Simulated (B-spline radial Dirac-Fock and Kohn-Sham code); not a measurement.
Energy-loss ionisation edge N6 (4f5/2) of Mc

System: neutral moscovium, [Rn] 5f14 6d10 7s2 7p3 (predicted ground configuration). The computed values come from a B-spline atomic structure program: the first Born approximation with generalised oscillator strengths from a Dirac-Hartree-Slater potential (longitudinal and transverse terms; continuum final states only, so no white lines or fine structure). The edge is taken at 1181.7 eV (orbital energy of the model).

Input file task.json (cfg lists n, l and occupation; rrms is the nuclear radius in fm):

```json
{"items": [{
  "Z": 115,
  "q": 0,
  "cfg": [[1, 0, 2], [2, 0, 2], [2, 1, 6], [3, 0, 2], [3, 1, 6], [3, 2, 10], [4, 0, 2], [4, 1, 6], [4, 2, 10], [4, 3, 14], [5, 0, 2], [5, 1, 6], [5, 2, 10], [5, 3, 14], [6, 0, 2], [6, 1, 6], [6, 2, 10], [7, 0, 2], [7, 1, 3]],
  "A": 290,
  "rrms": 6.1036,
  "do": "eels",
  "beams": [[60, 5], [60, 20], [60, 50], [80, 10], [100, 10], [100, 50], [120, 5], [120, 10], [120, 50], [200, 20], [200, 50], [200, 100], [300, 5], [300, 10]]
}]}
```

Run with: `python xray2_run.py task.json out`

Partial cross sections σ(β, Δ) in barn, integrated over a window Δ above the edge and up to the collection semi-angle β, for parallel illumination:

| E₀ (kV) | β (mrad) | Δ = 25 eV | Δ = 50 eV | Δ = 100 eV | Δ = 200 eV | Δ = 300 eV |
| --- | --- | --- | --- | --- | --- | --- |
| 60 | 5 | ? | ? | ? | ? | ? |
| 60 | 20 | 9.21 | 129 | 1520 | 3020 | 3990 |
| 60 | 50 | 23.3 | 258 | 2950 | 5930 | 7970 |
| 80 | 10 | 4.23 | 63.4 | 750 | 1470 | 1930 |
| 100 | 10 | 4.63 | 69.8 | 829 | 1630 | 2150 |
| 100 | 50 | 21.3 | 221 | 2490 | 5030 | 6800 |
| 120 | 5 | 1.96 | 30.4 | 360 | 702 | 916 |
| 120 | 10 | 4.92 | 74.3 | 885 | 1750 | 2310 |
| 120 | 50 | 20.5 | 208 | 2330 | 4710 | 6380 |
| 200 | 20 | 9.78 | 128 | 1510 | 3050 | 4100 |
| 200 | 50 | 18.8 | 176 | 1940 | 3940 | 5350 |
| 200 | 100 | 23.6 | 190 | 2000 | 4080 | 5560 |
| 300 | 5 | 3.43 | 53.8 | 646 | 1280 | 1700 |
| 300 | 10 | 6.11 | 89.9 | 1080 | 2160 | 2890 |

Question: Give the row for 60 kV and 5 mrad.

Answer: 1.13 b for 25 eV, 16.9 b for 50 eV, 198 b for 100 eV, 384 b for 200 eV, 497 b for 300 eV.
